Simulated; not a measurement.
Total energies of MoCpCl2(py) (C10H10Cl2MoN) from the program at PBE-D4/def2-TZVP, gas phase (1 Eh = 27.2114 eV = 2625.5 kJ/mol). The reference geometry is relaxed at r2SCAN-D4/def2-SVP.

```xyz
24

Mo   -0.8712   -0.9176   -0.6171
C    -1.0274   -1.0047    1.7103
C    -1.0505   -2.3448    1.2292
C    -2.2313   -2.5024    0.4330
C    -2.9308   -1.2617    0.4362
C    -2.1958   -0.3298    1.2295
H    -0.2499   -0.5655    2.3382
H    -0.2939   -3.1089    1.4087
H    -2.5262   -3.4058   -0.1019
H    -3.8493   -1.0459   -0.1105
H    -2.4767    0.7048    1.4307
Cl   -1.8652    0.2607   -2.4332
Cl    0.5074   -2.3932   -1.8828
N     0.7537    0.5444   -0.6046
C     2.0342    0.1578   -0.4141
C     3.0697    1.0765   -0.2671
C     2.7814    2.4428   -0.3231
C     1.4590    2.8387   -0.5404
C     0.4751    1.8642   -0.6819
H     2.2069   -0.9227   -0.4108
H     4.0902    0.7154   -0.1185
H     3.5753    3.1864   -0.2098
H     1.1844    3.8941   -0.6110
H    -0.5690    2.1173   -0.8889
```

```
                 state                       geometry  energy (Eh)
      charge 0 quartet                      reference  -1429.88734
      charge 1 triplet                      reference  -1429.65233
      charge 1 triplet  relaxed at r2SCAN-D4/def2-SVP  -1429.66633
     charge -1 triplet                      reference  -1429.93356
     charge -1 triplet  relaxed at r2SCAN-D4/def2-SVP  -1429.94088
      charge 0 doublet  relaxed at r2SCAN-D4/def2-SVP  -1429.88255
 free Mo atom (septet)                              –    -68.12409
 free C atom (triplet)                              –    -37.79597
 free H atom (doublet)                              –     -0.49962
free Cl atom (doublet)                              –   -459.95840
 free N atom (quartet)                              –    -54.53214
```

In the def2 sets Mo takes a core potential; there is no spin–orbit coupling. Single mean-field runs in def2-TZVP are fitted with def2-universal-jkfit.

Question: Work out the vertical ionisation energy to the triplet.

Answer: E(charge 1 triplet) − E(charge 0 quartet) = -1429.65233 − (-1429.88734) = 0.23501 Eh = 6.39 eV. For comparison, −ε of the highest occupied level of the spin that leaves is 3.94 eV at this level, 2.45 eV less.

Question: Work out the vertical electron affinity, to the triplet.

Answer: E(charge 0 quartet) − E(charge -1 triplet) = -1429.88734 − (-1429.93356) = 0.04622 Eh = 1.26 eV. The basis lacks diffuse functions, which makes affinities too small.

Question: Give the fundamental gap IE − EA, the Mulliken electronegativity (IE + EA)/2 and the hardness (IE − EA)/2.

Answer: From the values in Eh: IE − EA = 0.23501 − 0.04622 = 0.18879 Eh = 5.14 eV; (IE + EA)/2 = 3.83 eV; (IE − EA)/2 = 2.57 eV.

Question: How much does the charge 1 triplet relax, and what is the adiabatic ionisation energy?

Answer: Relaxation: -1429.65233 − (-1429.66633) = 0.01400 Eh = 0.38 eV. Adiabatic ionisation energy: 0.22101 Eh = 6.01 eV, without zero-point energy. 

Question: How much does the charge -1 triplet relax, and what is the adiabatic electron affinity?

Answer: Relaxation: -1429.93356 − (-1429.94088) = 0.00732 Eh = 0.20 eV. Adiabatic electron affinity: 0.05354 Eh = 1.46 eV, without zero-point energy. 

Question: Which of the charge 0 states is lowest, and how far above it are the others?

Answer: The quartet. doublet: -1429.88255 − (-1429.88734) = 0.00479 Eh = 12.6 kJ/mol.

Question: What is the binding energy per atom against free atoms?

Answer: Atoms: 1 × (-68.12409) + 10 × (-37.79597) + 10 × (-0.49962) + 2 × (-459.95840) + 1 × (-54.53214) = -1425.52893 Eh. Binding: -1425.52893 − (-1429.88734) = 4.35841 Eh = 118.60 eV, or 4.94 eV for each of 24 atoms (no zero-point energy, no counterpoise term).

At PBE-D4/def2-TZVP the charge -1 triplet is spin-contaminated (final ⟨S²⟩ up to 2.14, 2.00 for a pure state). At PBE-D4/def2-TZVP the highest occupied level of the charge -1 triplet lies above zero (up to 0.84 eV). By energy differences its removal costs 1.26 eV (vertical, to the charge 0 quartet, at PBE-D4/def2-TZVP); self-interaction error and the lack of diffuse functions both raise the level. At PBE-D4/def2-TZVP the highest occupied level of the relaxed charge -1 triplet lies above zero (up to 0.45 eV). By energy differences its removal costs 1.46 eV (each at its own geometry, to the charge 0 quartet, at PBE-D4/def2-TZVP); self-interaction error and the lack of diffuse functions both raise the level.

Run times: 6 timed runs behind this (PBE-D4/def2-TZVP single point; inputs of 24 atoms) needed 9.5 to 15 s of wall time each (median 12 s), on one NVIDIA H100 GPU, with 2 threads of AMD EPYC 7R13. Launch command: `dft run in.yaml --threads 2 --pin off --events-out ev --progress --plain --max-ram 32768MiB --backend cuda --devices 0, --max-vram 18GiB`. The hosts and some GPUs were shared, so the times are rough. The program was a development build.
